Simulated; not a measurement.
Values are calculated unless marked as measured or tabulated.
Species: Pu III. Configuration: [Hg] 5f6 6p5.5 6f0.5 (fractional occupations, a model configuration).

Level of theory: scalar-relativistic Kohn-Sham, B86b exchange with PBE correlation, spin-polarised, spherical densities, finite nucleus; open shells are filled with parallel spins first (spin-orbit coupling, left out, can overturn this in heavy ions); Fermi nuclear charge, rms radius 5.8948 fm (a radial shooting solver on a logarithmic mesh with Libxc functionals).

Energy parts (hartree):
part                       energy
total                 -29549.9103
kinetic                35019.0957
electron-nucleus      -74994.4800
Hartree                10917.6286
exchange-correlation    -492.1547

Orbitals (lengths in bohr, moments of r in powers of bohr):
orbital,occ.,eigenvalue (hartree),<r^2>
1s up,1,-4490.769,0.0002464
1s down,1,-4490.768,0.0002464
2s up,1,-847.1569,0.003669
2s down,1,-847.1562,0.003669
2p up,3,-699.0736,0.003316
2p down,3,-699.0727,0.003316
3s up,1,-215.8113,0.02350
3s down,1,-215.7893,0.02349
3p up,3,-174.8944,0.02539
3p down,3,-174.8713,0.02539
3d up,5,-140.4295,0.02119
3d down,5,-140.4115,0.02118
4s up,1,-56.08791,0.1079
4s down,1,-56.07340,0.1080
4p up,3,-42.72404,0.1266
4p down,3,-42.71205,0.1266
4d up,5,-29.63642,0.1378
4d down,5,-29.62324,0.1378
4f up,7,-15.91677,0.1354
4f down,7,-15.89561,0.1353
5s up,1,-13.00703,0.4582
5s down,1,-12.93535,0.4560
5p up,3,-8.84341,0.5852
5p down,3,-8.74822,0.5814
5d up,5,-4.55564,0.8115
5d down,5,-4.43579,0.8051
6s up,1,-2.46897,2.216
6s down,1,-2.33341,2.254
6p up,3,-1.47448,3.372
6p down,2.5,-1.36434,3.500
5f up,6,-0.73412,2.189
7s up,0,-0.61532,12.65
5f down,0,-0.60447,2.387
6d up,0,-0.59318,7.783
7s down,0,-0.57111,12.99
6d down,0,-0.53023,8.416
7p up,0,-0.42197,21.64
6f up,0.5,-0.20638,46.67

The highest occupied level is 6f up at -5.616 eV. The configuration is held as typed, so some empty levels lie below it. The density falls to 0.001 e/bohr^3 at r = 3.74 bohr. The electron density at the nucleus is 8.028e+06 e/bohr^3 (large components only).

The calculation behind this needed 0.23 s of wall time on one thread (processor not recorded).
